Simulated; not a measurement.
Consider the substitution at a C–C bond: `CC1=CB1` + `FCS` → `CSCF` + `B1C=C1`.

Calculated with an electronic-structure code (gas phase, PBE0-D4/def2-TZVP geometries, no zero-point term in ΔE). CCSD(T)/CBS adds triple-zeta CCSD(T) − MP2 to the extrapolated MP2 energy (def2 sets, frozen cores). This one scheme is used for every species. DFT in def2-TZVPP. HSE06 is defined as in plane-wave codes. Each species was taken in one conformer, which may not be the lowest.

```csv
level,ΔE (kJ/mol),difference from CCSD(T)/CBS
PBE0-D4,25.4,4.5
r2SCANh-D4,24.0,3.1
r2SCAN0-D4,24.5,3.6
HSE06-D4,25.5,4.6
BHLYP-D4,24.4,3.5
ωB97X-V,22.0,1.1
HSE06,26.0,5.1
CAM-B3LYP,25.5,4.6
LC-ωPBE,25.0,4.1
MP2/def2-SVP,34.0,13.1
CCSD(T)/def2-SVP,34.0,13.1
HF/def2-TZVPP,25.3,4.4
MP2/def2-TZVPP,23.1,2.2
MP2/def2-QZVPP,21.6,0.7
SCS-MP2/def2-QZVPP,21.3,0.4
MP2/CBS(def2),20.5,-0.4
CCSD(T)/CBS,20.9,0
```

Largest T1 diagnostic among the species: 0.011.

At CCSD(T), def2-SVP lies +13.1 kJ/mol from the extrapolated value and def2-TZVPP +2.6 kJ/mol. Leaving LDA and LC-ωPBE aside and taking each functional with its dispersion term where it has one, the values, not all of them listed here, spread over 3.7 kJ/mol, from ωB97M-V to HSE06-D4. LDA lies +4.3 kJ/mol from PBE without D4.

CCSD(T)/CBS has its own doubt, a few kJ/mol and more with outer-core shells, so smaller differences from it don't rank the levels.

Wall-clock times of runs on species here (6 to 9 atoms): CCSD(T)/def2-SVP single point (4 runs), 0.35 to 3.8 s each; r2SCAN0-D4/def2-TZVPP single point (4 runs), 1.5 to 6 s each; PBE0-D4/def2-TZVP relaxation (4 runs), 4.5 to 25 s each; CCSD(T)/def2-QZVPP single point, 4.5 min. They ran on 2 threads of Arm Neoverse V1 or Arm Neoverse V2. The hosts were shared, so the times are rough. The program was a development build.
